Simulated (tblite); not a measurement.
Computed values, GFN2-xTB/tblite, gas phase, harmonic and unscaled. Against measured fundamentals such values can be off by several per cent, at times by over 20. Modes of hydrogen on phosphorus can be 10 to 20 % off. One conformer each. Thermal functions are those of the rigid rotor and harmonic oscillator, without mixing of conformers.

Question: Order these by their ideal-gas entropy at 298.15 K and 1 bar, highest first (J/(mol K)).
A. `O=COc1ccoc(=O)c1`
B. `C=CC/C(=C/Cl)CC(F)F`
C. `CPC1=CC=CC=C1PC`
D. `CN(C)c1coc(=O)s1`
E. `C=N/C(C=O)=C/C#CC`

Answer: B (457.2), C (439.2), E (427.0), D (400.2), A (386.6).

```json
{"SMILES": "C=CC/C(=C/Cl)CC(F)F", "atoms": "19", "mass (u)": "166.04", "symmetry number": "1", "modes under 300 cm⁻¹": "9", "ZPE (kJ/mol)": "372.5", "S translation (J/(mol K))": "172.6", "S rotation": "129.2", "S vibration": "155.4", "S": "457.2", "Cp": "172.1"}
{"SMILES": "CPc1ccccc1PC", "atoms": "22", "mass (u)": "170.04", "symmetry number": "1", "modes under 300 cm⁻¹": "9", "ZPE (kJ/mol)": "446.2", "S translation (J/(mol K))": "172.9", "S rotation": "128.5", "S vibration": "137.8", "S": "439.2", "Cp": "191.4"}
{"SMILES": "C=N/C(C=O)=C/C#CC", "atoms": "16", "mass (u)": "121.05", "symmetry number": "1", "modes under 300 cm⁻¹": "9", "ZPE (kJ/mol)": "304.6", "S translation (J/(mol K))": "168.7", "S rotation": "123.1", "S vibration": "135.2", "S": "427.0", "Cp": "155.7"}
{"SMILES": "CN(C)c1coc(=O)s1", "atoms": "16", "mass (u)": "145.02", "symmetry number": "1", "modes under 300 cm⁻¹": "6", "ZPE (kJ/mol)": "306.2", "S translation (J/(mol K))": "170.9", "S rotation": "122.4", "S vibration": "106.8", "S": "400.2", "Cp": "150.1"}
{"SMILES": "O=COc1ccoc(=O)c1", "atoms": "14", "mass (u)": "140.01", "symmetry number": "1", "modes under 300 cm⁻¹": "5", "ZPE (kJ/mol)": "237.3", "S translation (J/(mol K))": "170.5", "S rotation": "123.5", "S vibration": "92.7", "S": "386.6", "Cp": "136.2"}
```

Entropies and Cp are for 298.15 K and 1 bar.

Time and hardware: 5 timed runs behind this (GFN2-xTB harmonic vibrations; inputs of 14 to 22 atoms) took 1.1 to 1.9 s of wall time each (median 1.4 s), on one thread of various Arm Neoverse and Intel Xeon processors. The hosts were shared with other jobs, which can slow a run.
